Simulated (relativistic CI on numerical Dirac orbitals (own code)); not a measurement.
Computed by Dirac equation for one electron, model QED (radiative potential, 1s self-energy scaled to tabulated hydrogen-like ionisation energies) (own radial code, finite nucleus).

CI space: 1s, 2s, 2p, 3s, 3p, 3d, 4s, 4p, 4d, 4f, 5s, 5p, 5d, 5f, 5g, 6s, 6p, 6d. Levels of other configurations are missing.

Outline of the computed level scheme of Fl CXIV. Lowest level of each configuration: 1s 2S_1/2 at 0 eV; 2p 2P°_1/2 at 164448 eV; 2s 2S_1/2 at 164923 eV; 3p 2P°_1/2 at 199653 eV; 3s 2S_1/2 at 199790 eV; 3d 2D_3/2 at 203810 eV; 4p 2P°_1/2 at 211288 eV; 4s 2S_1/2 at 211342 eV; 4d 2D_3/2 at 212998 eV.

Some strong electric-dipole decays among the lowest 14 levels: 2p 2P°_1/2 → 1s 2S_1/2 (1.1e+17 s⁻¹); 2p 2P°_3/2 → 1s 2S_1/2 (8.2e+16 s⁻¹); 3p 2P°_3/2 → 1s 2S_1/2 (2.5e+16 s⁻¹); 3p 2P°_1/2 → 1s 2S_1/2 (2.0e+16 s⁻¹); 3d 2D_3/2 → 2p 2P°_1/2 (1.2e+16 s⁻¹); 3d 2D_5/2 → 2p 2P°_3/2 (1.1e+16 s⁻¹); 4p 2P°_3/2 → 1s 2S_1/2 (1.0e+16 s⁻¹); 3p 2P°_1/2 → 2s 2S_1/2 (7.4e+15 s⁻¹).

A run of the calculation behind this needed 1.2 s (wall time) on one thread (processor not recorded).
